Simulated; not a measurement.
The numbers below are computed, except where a source is named.
Species: the lawrencium ion Lr2+. Configuration: [Rn] 5f14 6d0.5 7s0.5 (fractional occupations, a model configuration). Code: a radial shooting solver on a logarithmic mesh with Libxc functionals. Model: scalar-relativistic Kohn-Sham, PBE, spin-polarised, spherical densities, point nucleus; open shells are filled with parallel spins first (spin-orbit coupling, left out, can overturn this in heavy ions).

Normalised radial functions P(r) = r R(r), r in bohr:

```
   r/bohr * 7s up, o 6d up (the largest magnitude, 0.67, reaches the edge; | marks zero, & curves that meet)
0.0004858                             o*
0.0006636                             o*
0.0009066                             o*
 0.001249                             o *
 0.001706                             o *
  0.00233                             o *
 0.003183                             o *
 0.004349                             o *
 0.005989                             o *
 0.008182                             o*
  0.01118                             &
  0.01527                            *|o
  0.02086                           * |o
  0.02873                          *  | o
  0.03925                           * |  o
  0.05362                             *    o
  0.07326                             |   * o
   0.1009                             |   &
   0.1378                            o*
   0.1883                       &     |
   0.2572                      o  *   |
   0.3514                             |o    *
   0.4839                             |       * o
   0.6611                         *   |         o
   0.9032               *          o  |
    1.234           o          *      |
    1.686  o                          |           *
    2.322  o                          |                         *
    3.172         o                   |                        *
    4.333                   o         |              *
    5.919                          o  |    *
    8.087                            o|*
```

7s up: eigenvalue -18.252 eV, 6 radial nodes at r = 0.0123, 0.0522, 0.135, 0.293, 0.607, 1.39 bohr, <r> = 3.00 bohr, 90 % of the charge inside 4.29 bohr. 6d up: eigenvalue -15.313 eV, 3 radial nodes at r = 0.133, 0.345, 0.856 bohr, <r> = 2.45 bohr, 90 % of the charge inside 3.75 bohr.

Time and hardware: the run behind this took 0.53 s on one thread (processor not recorded).
